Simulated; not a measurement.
Results of a calculation; reference values are marked as such.
Question: Spin polarisation of the 7s1 shell in neutral roentgenium. Start: [Rn] 5f14 6d10 7s(up 0.5, down 0.5); electrons of 7s are moved from spin down to spin up, other shells keep equal spins. Level of theory: scalar-relativistic Kohn-Sham, r2SCAN, spin-polarised, spherical densities, finite nucleus; meta-GGA in the generalised Kohn-Sham scheme; Fermi nuclear charge, rms radius of each element as measured or else 0.836 A^(1/3) + 0.57 fm (a radial shooting solver on a logarithmic mesh with Libxc functionals). Estimate the energy gained and the exchange splitting at a moment of 1 Bohr magnetons.

Answer: At moment 1 the spin-polarisation energy is -0.310 eV and the 7s exchange splitting 1.234 eV, that is 1.234 eV per Bohr magneton; E = -I m^2/4 would give I = 1.241 eV.

Cost: of two timed runs behind this, the shorter needed 0.39 s of wall time and the longer 0.42 s, on one thread (processor not recorded).
